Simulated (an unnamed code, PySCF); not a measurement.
Gas-phase reaction in SMILES: FC(F)(F)Br [bromo(trifluoro)methane] -> F[C](F)F + Br atom (the Br-C bond at the site shown breaks; other sites are not compared here)
Structures are relaxed separately at B3LYP-D3(BJ)/def2-TZVP in the unnamed code. Frequencies are from the unnamed code or PySCF.

Quantity: bond dissociation energy (0 K, with B3LYP-D3(BJ) harmonic zero-point energies), in kcal/mol. Valence correlation only, unless marked. UHF or UKS for open shells. Spin-orbit coupling is left out. Frozen are the shells of the preceding noble gas and the d and f shells that filled before the atom's block. No relativistic terms. CBS(X,Y): correlation extrapolated as X^-3; Hartree-Fock from the larger set. The bracket is a focal-point correction in the basis named.

| level | program | bond dissociation energy (kcal/mol) |
|---|---|---|
| revPBE-D3(BJ)/def2-TZVPD | unnamed code + dftd3 | 69.4 |
| revPBE/def2-TZVPD | unnamed code | 66.7 |
| PBE0/6-31G* | unnamed code | 71.2 |
| CAM-B3LYP-D4/def2-TZVPD | unnamed code + dftd4 | 68.0 |
| CAM-B3LYP/def2-TZVPD | unnamed code | 66.8 |
| RPA@PBE/cc-pVQZ | unnamed code | 63.4 |
| CCSD/STO-3G | unnamed code | 63.5 |
| CCSD/6-31G* | unnamed code | 63.4 |
| CCSD/cc-pVDZ | unnamed code | (withheld) |
| CCSD/cc-pVTZ | unnamed code | (withheld) |
| RI-MP2/CBS(aug-cc-pVTZ,aug-cc-pVQZ)+[CCSD(T)-MP2]/aug-cc-pVTZ | unnamed code | (withheld) |

### Question
What belongs in the gaps?

### Answer

- CCSD/cc-pVDZ, bond dissociation energy (kcal/mol): 61.8
- CCSD/cc-pVTZ, bond dissociation energy (kcal/mol): 65.8
- RI-MP2/CBS(aug-cc-pVTZ,aug-cc-pVQZ)+[CCSD(T)-MP2]/aug-cc-pVTZ, bond dissociation energy (kcal/mol): 73.0
